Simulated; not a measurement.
Mc, configuration [Rn] 5f14 6d10 7s2 7p3 (a chosen configuration; the ground configuration is not known).

All-electron calculation, Dirac Kohn-Sham, LDA (Slater exchange, Perdew-Wang correlation), spin-unpolarised, spherical densities, finite nucleus; open shells fill j = l - 1/2 first; Fermi nuclear charge, rms radius 6.1 fm (estimated from 0.836 A^(1/3) + 0.57 fm). Program: a radial shooting solver on a logarithmic mesh with Libxc functionals.

Energy parts (eV):
total: -1386561.57
kinetic: 2043011.18
electron-nucleus: -3899358.24
Hartree: 489328.50
exchange-correlation: -19543.01

Orbitals (lengths in bohr, moments of r in powers of bohr; <r^-3> diverges for s and p1/2; r(90%) holds 90 % of the orbital's charge):
| orbital | occ. | eigenvalue (eV) | <r> | <1/r> | <r^-3> | r(90%) |
|---|---|---|---|---|---|---|
| 1s1/2 | 2 | -205744.0 | 0.009327 | 199.3 | - | 0.0179 |
| 2s1/2 | 2 | -42368.03 | 0.03819 | 54.00 | - | 0.0621 |
| 2p1/2 | 2 | -41437.36 | 0.02929 | 55.23 | - | 0.0519 |
| 2p3/2 | 4 | -28803.39 | 0.04325 | 29.68 | 82200 | 0.0706 |
| 3s1/2 | 2 | -11425.61 | 0.1017 | 18.74 | - | 0.152 |
| 3p1/2 | 2 | -10938.00 | 0.09360 | 18.93 | - | 0.144 |
| 3p3/2 | 4 | -7869.222 | 0.1185 | 12.14 | 22640 | 0.178 |
| 3d3/2 | 4 | -7072.071 | 0.1008 | 12.04 | 4113 | 0.157 |
| 3d5/2 | 6 | -6566.343 | 0.1074 | 11.10 | 2667 | 0.166 |
| 4s1/2 | 2 | -3308.774 | 0.2184 | 7.929 | - | 0.314 |
| 4p1/2 | 2 | -3062.773 | 0.2133 | 7.899 | - | 0.311 |
| 4p3/2 | 4 | -2180.441 | 0.2585 | 5.592 | 6719 | 0.373 |
| 4d3/2 | 4 | -1790.538 | 0.2495 | 5.427 | 1201 | 0.368 |
| 4d5/2 | 6 | -1652.461 | 0.2612 | 5.088 | 748.8 | 0.384 |
| 4f5/2 | 6 | -1141.471 | 0.2401 | 4.880 | 205.7 | 0.365 |
| 4f7/2 | 8 | -1100.471 | 0.2456 | 4.754 | 185.1 | 0.372 |
| 5s1/2 | 2 | -883.7715 | 0.4299 | 3.671 | - | 0.605 |
| 5p1/2 | 2 | -770.9515 | 0.4350 | 3.584 | - | 0.617 |
| 5p3/2 | 4 | -512.2161 | 0.5224 | 2.687 | 1963 | 0.739 |
| 5d3/2 | 4 | -346.1791 | 0.5489 | 2.489 | 320.3 | 0.790 |
| 5d5/2 | 6 | -310.3112 | 0.5742 | 2.347 | 195.1 | 0.826 |
| 5f5/2 | 6 | -112.6377 | 0.6503 | 1.997 | 41.21 | 0.973 |
| 5f7/2 | 8 | -104.6847 | 0.6657 | 1.945 | 36.46 | 0.996 |
| 6s1/2 | 2 | -172.7785 | 0.8648 | 1.653 | - | 1.21 |
| 6p1/2 | 2 | -130.2260 | 0.9141 | 1.548 | - | 1.29 |
| 6p3/2 | 4 | -72.5136 | 1.137 | 1.166 | 411.2 | 1.62 |
| 6d3/2 | 4 | -22.7200 | 1.425 | 0.9171 | 45.89 | 2.10 |
| 6d5/2 | 6 | -17.7921 | 1.531 | 0.8480 | 26.00 | 2.28 |
| 7s1/2 | 2 | -16.8962 | 2.091 | 0.6230 | - | 3.03 |
| 7p1/2 | 2 | -7.5994 | 2.560 | 0.5045 | - | 3.83 |
| 7p3/2 | 1 | -2.7836 | 3.779 | 0.3335 | 25.99 | 5.81 |

The highest occupied level is 7p3/2 at -2.784 eV. The electron density at the nucleus is 4.587e+07 e/bohr^3.

Cost: the calculation behind this took 0.21 s of wall time on one thread (processor not recorded).
